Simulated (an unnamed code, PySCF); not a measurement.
Al(F)2(Me)(SH2) (CH₅AlF₂S), SMILES S.[CH3][Al]([F])[F] (of its parts, which are bonded in the computed structure), neutral, multiplicity 1.

Coordinates come from a B3LYP-D3(BJ)/def2-SVP optimisation. The structure was generated by enumeration; whether it is a known compound was not checked.

Vertical ionisation energy (IE) and electron affinity (EA) in eV. Rows of orbital energies are one-electron estimates. Where ΔSCF, EOM or ADC give a negative EA the extra electron is unbound and the value depends on the basis.

| level | IE | EA |
|---|---|---|
| −ε(HOMO), −ε(LUMO), M06-2X/def2-TZVP (PySCF) | 9.61 | -0.23 |
| −ε(HOMO), −ε(LUMO), PBE/def2-TZVP (PySCF) | 7.01 | 1.70 |
| ΔSCF, PBE0/def2-SVPD (unnamed code), final states of multiplicity 2 and 2 | [?] | [?] |
| ΔSCF, PBE/def2-SVPD (unnamed code), final states of multiplicity 2 and 2 | 10.14 | -0.40 |

**Question.** Some entries are withheld; supply them. (Estimate from the structure and the level; the computed values follow.)

**Answer.** 
- ΔSCF, PBE0/def2-SVPD (unnamed code), final states of multiplicity 2 and 2, IE: 10.56
- ΔSCF, PBE0/def2-SVPD (unnamed code), final states of multiplicity 2 and 2, EA: -0.58

**Question.** What vertical singlet–triplet gap does ΔSCF give with PBE0/def2-SVPD (unnamed code) and with PBE/def2-SVPD (unnamed code)? (An estimate is asked for; the answer gives what the named calculation found.)

**Answer.** 6.36 and 6.01 eV (triplet above singlet where positive).
